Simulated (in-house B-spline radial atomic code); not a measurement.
wB97X excitations of neutral radon

Method: wB97X. Computed with a B-spline radial code for spherical atoms: linear response of the closed shell [Xe] 4f14 5d10 6s2 6p6 with the functional's adiabatic kernel; scalar-relativistic (spin-free one-electron X2C), finite nucleus, no spin-orbit coupling, no double excitations, S, P, D and F terms only; shells from n = 4 respond. Only terms of natural parity with L up to 3 were computed.

Spin-orbit coupling is strong here, so these LS terms don't match observed levels.

Command:
```bash
python run_td.py task.json out
```
Settings (radii: box in bohr, nucleus in fm):
```
Z                        86
electrons                86
configuration            [Xe] 4f14 5d10 6s2 6p6
hamiltonian              x2c
method                   wb97x
box_radius               75
rms_radius               5.6915
intervals                76
```

Cost of the run: 16 s on 1 thread of Arm Neoverse N1, on a shared host.

The lowest states, in the order of their Tamm-Dancoff energies; the method's threshold (minus the highest occupied level) is 11.150 eV. Labels give the largest channel, * marks a mixed state, and oscillator strengths are full-response dipole values. Semilocal kernels can invert the small singlet-triplet splittings of Rydberg terms. Energies in eV:

| state | full response | Tamm-Dancoff | oscillator strength |
| --- | --- | --- | --- |
| 6p → 7s 3P | 7.678 | 7.688 | - |
| 6p → 7s 1P | 7.784 | 7.796 | 0.534 |
| 6p → 7p 3S | 8.792 | 8.804 | - |
| 6p → 7p 3D | 9.058 | 9.065 | - |
| 6p → 7p 1D | 9.165 | 9.169 | - |
| 6p → 6d 3P | 9.324 | 9.337 | - |
| 6p → 7p 1S | ? | ? | - |
| 6p → 6d 3F | ? | ? | - |
| 6p → 6d 1F | 9.522 | 9.529 | - |
| 6p → 8s 3P | 9.650 | 9.653 | - |
| 6p → 8s 1P | 9.652 | 9.657 | 0.00892 |
| 6p → 6d 1P | 9.753 | 9.772 | 0.488 |
| 6p → 8p 3S | 10.030 | 10.033 | - |
| 6p → 8p 3D | 10.080 | 10.082 | - |
| 6p → 8p 1D | 10.087 | 10.089 | - |
| 6p → 7d 3P | 10.144 | 10.150 | - |

(1) Where does 6p → 7p 1S lie?

(2) Where does 6p → 6d 3F lie?

(3) How large is the singlet-triplet splitting of 6p → 7s (P terms) in Tamm-Dancoff?

(4) What polarisabilities and dispersion coefficient does the method give?

Answers

(1) At 9.321 eV in full response, 9.345 eV in Tamm-Dancoff.

(2) At 9.413 eV in full response, 9.433 eV in Tamm-Dancoff.

(3) 0.108 eV, from the unrounded values.

(4) Dipole 34.63 bohr³, quadrupole 285 bohr⁵, C6 427.1 hartree·bohr⁶ for two such species. Recommended dipole value: 35 ± 2 bohr³ (Schwerdtfeger and Nagle, table of static dipole polarizabilities (2023 update)), which includes relativity and correlation.
